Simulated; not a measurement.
The gradient vanishes at this geometry of CoH2 (point group C2v).

```xyz
3

Co    -0.0074    -0.0169    -0.3451
H      1.4967    -0.0170     0.1414
H     -1.4894     0.0339     0.2036
```
Charge 0, spin multiplicity 4.

Question: A frequency calculation with B3LYP (VWN5)/def2-TZVP, unrestricted follows. What does it show?

Answer: Minimum. Harmonic wavenumbers (cm⁻¹): 584, 1719, 1789. No other multiplicity that converged ends lower. At this point <S²> = 3.76.
